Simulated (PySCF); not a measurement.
**Ionisation energy of Th⁷³⁺ by level of theory**

Th⁷³⁺ [Ne] 3s2 3p5 (2P) → Th⁷⁴⁺ [Ne] 3s2 3p4 (3P), as a difference of total energies. All numbers are calculated (PySCF 2.14, the non-relativistic Hamiltonian (point nucleus), in an even-tempered Gaussian basis (16 s from 24 bohr⁻², ratio 2.5; 10 p from 31 bohr⁻², ratio 2.5; 4 d from 120 bohr⁻², ratio 2.7; 4 f from 190 bohr⁻², ratio 2.7)). Correlated levels: outer shells: 1s2 frozen; virtual orbitals above 40 to 60 times the deepest correlated orbital energy dropped. The calculations carry no spin-orbit coupling.

| method | ionisation energy (eV) |
| --- | --- |
| UHF | 9135.4 |
| MP2 (outer shells) | 9136.4 |
| SCS-MP2 (outer shells) | 9136.3 |
| CCSD (outer shells) | 9136.3 |
| CCSD(T) (outer shells) | 9136.3 |

Spin-orbit coupling is strong in these open shells (close to jj coupling). The scalar numbers leave it out and a first-order estimate fails, so it can dominate the gap to the real levels.

All relativistic terms are absent from these numbers, so their closeness to the reference says little about the methods.

For comparison: 9370 ± 90 eV (theoretical estimate listed by NIST; NIST Atomic Spectra Database, ionization energies).
